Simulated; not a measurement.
Basis sets compared for Cu(THT)(vinyl) (C6H11CuS). Charge 0, multiplicity 1. Geometry PBE-D4/def2-SVP. The program on 4 threads of INTEL XEON PLATINUM 8581C on a shared host; times are rough, and most runs start from earlier orbitals.

```xyz
19

Cu    1.473   -0.165   -0.471
S    -0.454    0.336   -1.510
C    -1.093    1.662   -0.352
C    -2.213    1.016    0.473
C    -1.874   -0.471    0.634
C    -1.533   -0.980   -0.764
H    -1.436    2.519   -0.964
H    -0.238    1.986    0.272
H    -2.321    1.530    1.451
H    -3.182    1.120   -0.060
H    -0.987   -0.594    1.293
H    -2.712   -1.047    1.078
H    -0.964   -1.929   -0.777
H    -2.434   -1.086   -1.404
C     3.059   -0.599    0.447
C     4.266   -0.802   -0.130
H     3.043   -0.709    1.554
H     4.426   -0.727   -1.222
H     5.174   -1.058    0.454
```

Binding counts from free atoms (Cu doublet, S triplet, C triplet, H doublet) in the same basis, without a counterpoise term.

```csv
level,functions,energy (Eh),HOMO (eV),LUMO (eV),binding per atom (eV),wall time
PBE-D4/def2-SVP,188,-2272.6990,-4.33,-1.09,4.20,2.2 s
PBE-D4/def2-TZVP,334,-2273.3471,-4.61,-1.43,4.14,3.9 s
r2SCAN-D4/def2-TZVP,334,-2273.8834,-4.67,-1.22,4.06,6.5 s
PBE0-D4/def2-SVP,188,-2272.7685,-5.43,-0.12,4.12,3.4 s
PBE0-D4/def2-TZVP (with forces),334,-2273.3999,-5.68,-0.48,4.07,15 s
```

(1) Estimate the rows for PBE-D4/def2-TZVPD, r2SCAN-D4/def2-TZVPD, PBE0-D4/def2-TZVPD.

Answers

(1) 
| level | functions | energy (Eh) | HOMO (eV) | LUMO (eV) | binding per atom (eV) | wall time |
| --- | --- | --- | --- | --- | --- | --- |
| PBE-D4/def2-TZVPD | 415 | -2273.3496 | -4.64 | -1.58 | 4.14 | 7 s |
| r2SCAN-D4/def2-TZVPD | 415 | -2273.8852 | -4.69 | -1.35 | 4.06 | 10 s |
| PBE0-D4/def2-TZVPD | 415 | -2273.4019 | -5.71 | -0.72 | 4.07 | 13 s |

Hardware for the timed runs behind this: 4 threads of Intel Xeon Platinum 8581C. The machines were shared with other jobs. The program was a development build.
